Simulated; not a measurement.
All-electron atom: Pr in [Xe] 4f3 6s1.5 6p0.5 (fractional occupations, a model configuration). Method: Dirac Kohn-Sham, PBE, spin-unpolarised, spherical densities, finite nucleus; open shells fill j = l - 1/2 first; Fermi nuclear charge, rms radius 4.8919 fm; computed with a radial shooting solver on a logarithmic mesh with Libxc functionals.

Radial electron density D(r) = 4 pi r^2 rho(r):

```
   r/bohr * D(r) (the largest magnitude, 102, reaches the edge; | marks zero)
 0.004168 |              *
 0.004892 |                 *
  0.00574 |                     *
 0.006736 |                         *
 0.007905 |                             *
 0.009277 |                                 *
  0.01089 |                                     *
  0.01278 |                                        *
  0.01499 |                                         *
  0.01745 |                                          *
  0.02048 |                                         *
  0.02404 |                                       *
  0.02821 |                                     *
   0.0331 |                                    *
  0.03884 |                                      *
  0.04558 |                                          *
  0.05349 |                                               *
  0.06277 |                                                    *
  0.07367 |                                                      *
  0.08645 |                                                    *
   0.1014 |                                               *
    0.119 |                                          *
   0.1386 |                                        *
   0.1626 |                                          *
   0.1909 |                                              *
    0.224 |                                              *
   0.2628 |                                        *
   0.3084 |                             *
    0.362 |                    *
   0.4248 |                 *
   0.4985 |                  *
    0.585 |                    *
   0.6865 |                  *
   0.8056 |             *
   0.9453 |        *
    1.101 |     *
    1.291 |    *
    1.516 |   *
    1.779 |  *
    2.087 | *
    2.449 |*
    2.874 |*
    3.373 *
    3.958 *
    4.645 *
    5.451 *
    6.397 *
    7.447 *
    8.739 *
    10.26 *
    12.03 *
    14.12 *
    16.57 *
```

D(r) has 4 maxima, at r = 0.0169, 0.0743, 0.208, 0.580 bohr, and minima at 0.0326, 0.137, 0.421 bohr, inside which lie 2.01, 11.17, 29.02 electrons.

The calculation behind this took 0.17 s of wall time on one thread (processor not recorded).
